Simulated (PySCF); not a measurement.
# Polarisability and C₆ of At⁻ (astatine, charge -1)

[Rn], closed-shell 1S. Calculation: PySCF 2.14, in aug-cc-pVQZ-PP with one added diffuse shell each of s, p, d, f, g type with ECP60MDF (8s8p6d4f3g, 117 functions); a scalar-relativistic core potential. Coupled (time-dependent) response in atomic units; α is the mean over directions.

```
 method  mean α (bohr³)  C₆ (like pair)  S(−4)
r2SCANh           88.13            1425   2543
  TPSSh           91.57            1441   3173
```

S(−4) is the Cauchy moment in α(ω) = α(0) + S(−4) ω² + …

α(iu) at TPSSh:

| u (hartree) | α(iu) (bohr³) |
| --- | --- |
| 0 | 91.57 |
| 0.0500 | 84.72 |
| 0.100 | 71.51 |
| 0.200 | 49.21 |
| 0.300 | 35.19 |
| 0.500 | 20.36 |
| 0.750 | 12.14 |
| 1.00 | 8.184 |
| 1.50 | 4.612 |
| 2.00 | 3.053 |
| 3.00 | 1.676 |
| 5.00 | 0.7395 |

A single London oscillator, α(iu) = α/(1 + u²/ω²), gives C₆ = (3/4) ω α². Matching the computed C₆ needs ω = 4 × 1441 / (3 × 91.57²) = 0.229 hartree.

For an ion, C₆ is the dispersion term alone; charge-induced terms of lower order in 1/R come first.

Energies and moments cover only the electrons outside the core potential. Spin-orbit coupling, which splits the p, d and f shells strongly at this Z, is absent.
